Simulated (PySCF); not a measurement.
Compound: CH7B2P.
SMILES: `BCBP`

Computed with MP2 and CCSD/aug-cc-pVDZ in PySCF, restricted Hartree–Fock reference, frozen core, non-relativistic, gas phase, PBE0-D3(BJ)/def2-SVP geometry.

E(HF) = -432.03389 Eh.

Q: How large is the problem?

A: 159 basis functions and 38 electrons; 8 orbitals frozen, which leaves o = 11 correlated occupied and v = 140 virtual orbitals. That is o·v = 1540 singles and o·v(o·v + 1)/2 = 1186570 distinct closed-shell doubles amplitudes before symmetry; the costliest CCSD step grows as o²v⁴ = 4.6 × 10^10.

Q: What are the MP2 and CCSD correlation energies?

A: MP2 -0.4516 Eh and CCSD -0.5158 Eh, which gives totals of -432.48550 and -432.54965 Eh. That is 0.638 eV for each correlated electron at CCSD (1354 kJ/mol in all, 0.119 % of the total energy); MP2 gives 87.6 % of the CCSD value.

Q: What is the T1 diagnostic?

A: 0.0159, below the customary warning level of 0.02. It is the norm of the spatial-orbital singles amplitudes over the root of the number of correlated electrons, so the norm is 0.075.

Q: How does correlation change the dipole moment?

A: HF gives 1.49 D and CCSD (unrelaxed density) 1.35 D, a change of -0.14 D; the two vectors are 14° apart.

No triples correction and no basis-set extrapolation were made.

The values belong to the conformer `[BH2:1][CH2:2][BH:3][PH2:4]`: B1–C2–B3–P4 103°, H–P4–B3–C2 146°, H–P4–B3–C2 42°.

Timing: the PySCF run behind this (11 atoms in its input) took 1.8 min (wall time) on one thread of Intel Xeon 6975P-C, with a peak memory of 2.9 GiB. The host was shared with other jobs.
